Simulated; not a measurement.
Species: Re+. Configuration: [Xe] 4f14 5d4.5 6s1.5 (fractional occupations, a model configuration).

Method: Dirac Kohn-Sham, LDA (Slater exchange, Perdew-Zunger correlation), spin-unpolarised, spherical densities, finite nucleus; open shells fill j = l - 1/2 first; Fermi nuclear charge, rms radius 5.3698 fm; computed with a radial shooting solver on a logarithmic mesh with Libxc functionals.

Energy parts (eV):
| part | energy |
|---|---|
| total | -454567.03 |
| kinetic | 513650.08 |
| electron-nucleus | -1136558.51 |
| Hartree | 177127.56 |
| exchange-correlation | -8786.16 |

Orbitals (lengths in bohr, moments of r in powers of bohr; <r^-3> diverges for s and p1/2):
[
 {"orbital": "1s1/2", "occ.": "2", "eigenvalue (eV)": "-71481.32", "<r^-3>": "-", "<1/r>": "88.64"},
 {"orbital": "2s1/2", "occ.": "2", "eigenvalue (eV)": "-12394.16", "<r^-3>": "-", "<1/r>": "21.62"},
 {"orbital": "2p1/2", "occ.": "2", "eigenvalue (eV)": "-11866.68", "<r^-3>": "-", "<1/r>": "21.59"},
 {"orbital": "2p3/2", "occ.": "4", "eigenvalue (eV)": "-10428.65", "<r^-3>": "17090", "<1/r>": "18.04"},
 {"orbital": "3s1/2", "occ.": "2", "eigenvalue (eV)": "-2875.524", "<r^-3>": "-", "<1/r>": "7.934"},
 {"orbital": "3p1/2", "occ.": "2", "eigenvalue (eV)": "-2638.814", "<r^-3>": "-", "<1/r>": "7.854"},
 {"orbital": "3p3/2", "occ.": "4", "eigenvalue (eV)": "-2326.611", "<r^-3>": "3886", "<1/r>": "6.932"},
 {"orbital": "3d3/2", "occ.": "4", "eigenvalue (eV)": "-1926.435", "<r^-3>": "673.9", "<1/r>": "6.829"},
 {"orbital": "3d5/2", "occ.": "6", "eigenvalue (eV)": "-1858.601", "<r^-3>": "570.4", "<1/r>": "6.613"},
 {"orbital": "4s1/2", "occ.": "2", "eigenvalue (eV)": "-606.2323", "<r^-3>": "-", "<1/r>": "3.343"},
 {"orbital": "4p1/2", "occ.": "2", "eigenvalue (eV)": "-507.3781", "<r^-3>": "-", "<1/r>": "3.234"},
 {"orbital": "4p3/2", "occ.": "4", "eigenvalue (eV)": "-434.2982", "<r^-3>": "909.7", "<1/r>": "2.911"},
 {"orbital": "4d3/2", "occ.": "4", "eigenvalue (eV)": "-271.3942", "<r^-3>": "138.9", "<1/r>": "2.699"},
 {"orbital": "4d5/2", "occ.": "6", "eigenvalue (eV)": "-257.8890", "<r^-3>": "115.0", "<1/r>": "2.623"},
 {"orbital": "4f5/2", "occ.": "6", "eigenvalue (eV)": "-52.5982", "<r^-3>": "21.60", "<1/r>": "2.181"},
 {"orbital": "4f7/2", "occ.": "8", "eigenvalue (eV)": "-50.0823", "<r^-3>": "20.56", "<1/r>": "2.149"},
 {"orbital": "5s1/2", "occ.": "2", "eigenvalue (eV)": "-93.9941", "<r^-3>": "-", "<1/r>": "1.309"},
 {"orbital": "5p1/2", "occ.": "2", "eigenvalue (eV)": "-63.9525", "<r^-3>": "-", "<1/r>": "1.180"},
 {"orbital": "5p3/2", "occ.": "4", "eigenvalue (eV)": "-52.8374", "<r^-3>": "135.7", "<1/r>": "1.065"},
 {"orbital": "5d3/2", "occ.": "4", "eigenvalue (eV)": "-14.4480", "<r^-3>": "10.20", "<1/r>": "0.7312"},
 {"orbital": "5d5/2", "occ.": "0.5", "eigenvalue (eV)": "-13.4914", "<r^-3>": "8.132", "<1/r>": "0.7036"},
 {"orbital": "6s1/2", "occ.": "1.5", "eigenvalue (eV)": "-13.3564", "<r^-3>": "-", "<1/r>": "0.4497"}
]

The highest occupied level is 6s1/2 at -13.356 eV. The electron density at the nucleus is 1.54e+06 e/bohr^3. The density falls to 0.001 e/bohr^3 at r = 4.29 bohr.

Run time: the run behind this needed 0.2 s on one thread (processor not recorded).
